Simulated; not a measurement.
Values are calculated unless marked as measured or tabulated.
All-electron atom: Hs in [Rn] 5f11.5 6d6.5 7s2 7p2 (fractional occupations, a model configuration). Code: a radial shooting solver on a logarithmic mesh with Libxc functionals. Model: Dirac Kohn-Sham, PBE, spin-unpolarised, spherical densities, point nucleus; open shells fill j = l - 1/2 first.

Normalised radial functions P(r) = r R(r) (large component), r in bohr:

```
   r/bohr * 7s1/2, o 6d5/2, + 7p3/2 (the largest magnitude, 0.787, reaches the edge; | marks zero, & curves that meet)
0.0009044                             & *
 0.001256                             & *
 0.001743                             & *
 0.002419                             & *
 0.003386                             & *
   0.0047                             & *
 0.006524                             o+*
 0.009057                             o&
  0.01267                            *o+
  0.01759                           * |o+
  0.02442                          *  | &
  0.03418                          *  | +o
  0.04744                             &     o
  0.06586                            +|   *  o
  0.09143                           + |   * o
   0.1279                            &o
   0.1776                     o *     | +
   0.2465                    o     *  |  +
   0.3422                            +| o    *
   0.4789                        +    |    *        o
   0.6648                    *        +       o
   0.9229                 &           |      +
    1.281  o                          |    *+
    1.793  o                      +   |                      *
    2.489           o   +             |                       *
    3.455           +         o       |              *
    4.835              +            o |     *
    6.711                    +        o*
    9.316                         +   &
    12.93                            +&
```

7s1/2: eigenvalue -10.896 eV, 6 radial nodes at r = 0.0110, 0.0478, 0.124, 0.268, 0.547, 1.18 bohr, <r> = 2.52 bohr, 90 % of the charge inside 3.66 bohr. 6d5/2: eigenvalue -10.239 eV, 3 radial nodes at r = 0.127, 0.325, 0.771 bohr, <r> = 1.85 bohr, 90 % of the charge inside 2.79 bohr. 7p3/2 (empty): eigenvalue -1.742 eV, 5 radial nodes at r = 0.0509, 0.141, 0.314, 0.665, 1.57 bohr, <r> = 4.48 bohr, 90 % of the charge inside 6.92 bohr.

Timing: the calculation behind this took 0.27 s of wall time on one thread (processor not recorded).
